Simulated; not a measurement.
Born–Oppenheimer molecular dynamics of ClH6NSi2 (10 atoms, charge 0, multiplicity 1). It starts from a relaxed structure.

All numbers below come from RKS PBE-D4/6-31G*.

| Property | Result |
| --- | --- |
| ensemble | NVT, Langevin thermostat |
| time step | 1 fs |
| steps asked | 69 |
| set temperature | 1000 K |
| friction | 0.02 /fs |
| seed | 397770 |

Frames 1 fs apart, positions in Å.

Velocities at 10 fs (Å/ps):

```
Si 3.40 0.25 0.77
Si -0.23 -1.70 4.11
H 2.36 -20.93 22.75
H 29.36 1.84 6.82
H -1.51 8.29 -25.87
N -5.72 5.82 -1.48
H -1.22 2.04 -53.82
H 27.54 -11.35 25.54
H 12.97 -0.18 21.58
Cl -4.58 -4.83 1.32
```

```xyz
10
Properties=species:S:1:pos:R:3 time_fs=10 energy_less_start_eV=1.039 T=451
Si 0.075 0.082 -0.014
Si -0.005 -0.109 2.329
H -1.315 -0.691 2.936
H 1.080 -1.246 2.921
H 0.536 1.350 2.362
N 1.742 0.270 -0.596
H 2.455 -0.427 -0.227
H 1.779 0.493 -1.522
H -0.496 1.246 -0.822
Cl -1.029 -1.654 -0.801
10
Properties=species:S:1:pos:R:3 time_fs=11 energy_less_start_eV=1.030 T=516
Si 0.079 0.082 -0.014
Si -0.005 -0.111 2.333
H -1.309 -0.709 2.956
H 1.098 -1.234 2.923
H 0.533 1.357 2.339
N 1.736 0.275 -0.595
H 2.452 -0.418 -0.286
H 1.814 0.485 -1.520
H -0.480 1.246 -0.797
Cl -1.034 -1.659 -0.799
10
Properties=species:S:1:pos:R:3 time_fs=12 energy_less_start_eV=0.885 T=592
Si 0.082 0.080 -0.015
Si -0.005 -0.113 2.337
H -1.297 -0.717 2.974
H 1.101 -1.206 2.918
H 0.527 1.359 2.327
N 1.727 0.278 -0.589
H 2.447 -0.403 -0.346
H 1.853 0.487 -1.557
H -0.465 1.254 -0.763
Cl -1.039 -1.665 -0.797
10
Properties=species:S:1:pos:R:3 time_fs=13 energy_less_start_eV=0.849 T=663
Si 0.085 0.078 -0.017
Si -0.005 -0.114 2.340
H -1.282 -0.718 2.993
H 1.098 -1.162 2.906
H 0.518 1.354 2.332
N 1.718 0.280 -0.581
H 2.443 -0.394 -0.401
H 1.889 0.497 -1.598
H -0.452 1.266 -0.722
Cl -1.044 -1.670 -0.795
10
Properties=species:S:1:pos:R:3 time_fs=14 energy_less_start_eV=0.886 T=608
Si 0.090 0.077 -0.019
Si -0.006 -0.116 2.341
H -1.268 -0.722 3.009
H 1.092 -1.107 2.885
H 0.498 1.341 2.342
N 1.709 0.284 -0.573
H 2.443 -0.391 -0.449
H 1.921 0.518 -1.623
H -0.447 1.279 -0.687
Cl -1.049 -1.675 -0.792
10
Properties=species:S:1:pos:R:3 time_fs=15 energy_less_start_eV=0.910 T=571
Si 0.096 0.076 -0.020
Si -0.007 -0.118 2.343
H -1.250 -0.723 3.020
H 1.081 -1.050 2.857
H 0.468 1.320 2.354
N 1.700 0.291 -0.569
H 2.449 -0.393 -0.485
H 1.946 0.542 -1.626
H -0.451 1.296 -0.656
Cl -1.053 -1.679 -0.789
10
Properties=species:S:1:pos:R:3 time_fs=16 energy_less_start_eV=0.902 T=574
Si 0.102 0.075 -0.021
Si -0.008 -0.119 2.345
H -1.227 -0.721 3.028
H 1.067 -0.994 2.824
H 0.437 1.297 2.376
N 1.694 0.299 -0.566
H 2.459 -0.404 -0.506
H 1.962 0.563 -1.604
H -0.460 1.313 -0.627
Cl -1.057 -1.683 -0.786
10
Properties=species:S:1:pos:R:3 time_fs=17 energy_less_start_eV=0.916 T=652
Si 0.108 0.075 -0.021
Si -0.008 -0.120 2.348
H -1.199 -0.711 3.032
H 1.061 -0.937 2.792
H 0.409 1.276 2.409
N 1.690 0.307 -0.565
H 2.465 -0.417 -0.518
H 1.965 0.582 -1.562
H -0.470 1.330 -0.594
Cl -1.062 -1.687 -0.783
10
Properties=species:S:1:pos:R:3 time_fs=18 energy_less_start_eV=0.957 T=587
Si 0.115 0.075 -0.022
Si -0.007 -0.122 2.351
H -1.169 -0.692 3.032
H 1.068 -0.885 2.765
H 0.386 1.267 2.448
N 1.687 0.313 -0.565
H 2.463 -0.421 -0.525
H 1.957 0.604 -1.511
H -0.474 1.341 -0.558
Cl -1.066 -1.690 -0.780
10
Properties=species:S:1:pos:R:3 time_fs=19 energy_less_start_eV=0.960 T=577
Si 0.121 0.075 -0.021
Si -0.007 -0.124 2.354
H -1.143 -0.668 3.029
H 1.093 -0.855 2.749
H 0.366 1.274 2.491
N 1.686 0.318 -0.567
H 2.451 -0.416 -0.522
H 1.939 0.634 -1.460
H -0.482 1.346 -0.522
Cl -1.071 -1.693 -0.776
10
Properties=species:S:1:pos:R:3 time_fs=20 energy_less_start_eV=0.862 T=735
Si 0.127 0.074 -0.019
Si -0.006 -0.126 2.356
H -1.129 -0.647 3.031
H 1.141 -0.843 2.743
H 0.343 1.293 2.543
N 1.687 0.321 -0.571
H 2.429 -0.409 -0.510
H 1.915 0.675 -1.428
H -0.495 1.345 -0.486
Cl -1.077 -1.695 -0.771
10
Properties=species:S:1:pos:R:3 time_fs=21 energy_less_start_eV=0.633 T=968
Si 0.132 0.072 -0.016
Si -0.006 -0.128 2.358
H -1.132 -0.634 3.038
H 1.202 -0.841 2.746
H 0.317 1.323 2.605
N 1.691 0.321 -0.574
H 2.401 -0.407 -0.488
H 1.889 0.731 -1.430
H -0.512 1.345 -0.448
Cl -1.085 -1.698 -0.765
```

Of the whole run (69 fs, mean temperature of the second half 809 K): The mean temperature of the second half is 19 % below the set value. A run of 0.069 ps of so small a system gives no equilibrium averages.

The run took 2.9 min on 1 thread of Intel(R) Xeon(R) Platinum 8488C (Sapphire Rapids), on a shared host, peak memory 0.14 GiB.
